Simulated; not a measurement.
All-electron atom: Th IV in [Rn] 5f1 (the NIST ground configuration).

All-electron calculation, Dirac Kohn-Sham, RPBE, spin-unpolarised, spherical densities, finite nucleus; open shells fill j = l - 1/2 first; Fermi nuclear charge, rms radius 5.7848 fm. Program: a radial shooting solver on a logarithmic mesh with Libxc functionals.

Energy parts (hartree):
| part | energy |
|---|---|
| total | -26521.5004 |
| kinetic | 32071.7620 |
| electron-nucleus | -68004.2373 |
| Hartree | 9870.6220 |
| exchange-correlation | -459.6470 |

Orbitals (lengths in bohr, moments of r in powers of bohr):
| orbital | occ. | eigenvalue (hartree) | <r^2> | small-component weight |
|---|---|---|---|---|
| 1s1/2 | 2 | -4030.871 | 0.0002787 | 1.21e-01 |
| 2s1/2 | 2 | -747.2497 | 0.004120 | 2.84e-02 |
| 2p1/2 | 2 | -720.6688 | 0.002849 | 2.85e-02 |
| 2p3/2 | 4 | -594.5308 | 0.004017 | 2.43e-02 |
| 3s1/2 | 2 | -187.7259 | 0.02664 | 9.71e-03 |
| 3p1/2 | 2 | -175.5105 | 0.02397 | 9.67e-03 |
| 3p3/2 | 4 | -146.6207 | 0.03013 | 8.44e-03 |
| 3d3/2 | 4 | -126.8931 | 0.02267 | 8.33e-03 |
| 3d5/2 | 6 | -120.9630 | 0.02432 | 8.02e-03 |
| 4s1/2 | 2 | -47.66807 | 0.1243 | 3.49e-03 |
| 4p1/2 | 2 | -42.17515 | 0.1243 | 3.39e-03 |
| 4p3/2 | 4 | -34.73127 | 0.1524 | 2.92e-03 |
| 4d3/2 | 4 | -25.87603 | 0.1530 | 2.71e-03 |
| 4d5/2 | 6 | -24.49866 | 0.1621 | 2.59e-03 |
| 4f5/2 | 6 | -12.88424 | 0.1589 | 2.25e-03 |
| 4f7/2 | 8 | -12.53314 | 0.1635 | 2.20e-03 |
| 5s1/2 | 2 | -10.98788 | 0.5460 | 1.09e-03 |
| 5p1/2 | 2 | -8.89510 | 0.5976 | 9.96e-04 |
| 5p3/2 | 4 | -7.19515 | 0.7343 | 8.38e-04 |
| 5d3/2 | 4 | -4.12645 | 0.9552 | 6.51e-04 |
| 5d5/2 | 6 | -3.87747 | 1.016 | 6.17e-04 |
| 6s1/2 | 2 | -2.37645 | 2.671 | 2.61e-04 |
| 6p1/2 | 2 | -1.78000 | 3.326 | 2.09e-04 |
| 6p3/2 | 4 | -1.49632 | 4.173 | 1.68e-04 |
| 5f5/2 | 1 | -0.83711 | 2.999 | 2.45e-04 |
| 5f7/2 | 0 | -0.81389 | 3.144 | 2.34e-04 |
| 6d3/2 | 0 | -0.80123 | 7.832 | 9.01e-05 |
| 6d5/2 | 0 | -0.77495 | 8.321 | 8.50e-05 |
| 7s1/2 | 0 | -0.76972 | 13.06 | 6.00e-05 |
| 7p1/2 | 0 | -0.61558 | 16.83 | 4.80e-05 |
| 7p3/2 | 0 | -0.55795 | 19.76 | 4.28e-05 |

The highest occupied level is 5f5/2 at -22.779 eV. The density falls to 0.001 e/bohr^3 at r = 3.68 bohr. Summed over all electrons, <r^2> = 52.27 bohr^2, which gives a Langevin (diamagnetic) susceptibility term of -41.4 x 10^-6 cm^3/mol. The electron density at the nucleus is 5.221e+06 e/bohr^3. For comparison, the ionisation energy in NIST's Atomic Spectra Database is 28.65 eV (measured). In exact Kohn-Sham theory the highest level is minus the ionisation energy, but local and semilocal functionals leave it too shallow, through self-interaction and a potential that decays too fast; potentials with the right tail come closer.

Beside tabulated values, note that spin-unpolarised runs miss the spin-polarisation part of the exchange energy of open shells.

The calculation behind this took 0.2 s (wall time) on one thread (processor not recorded).
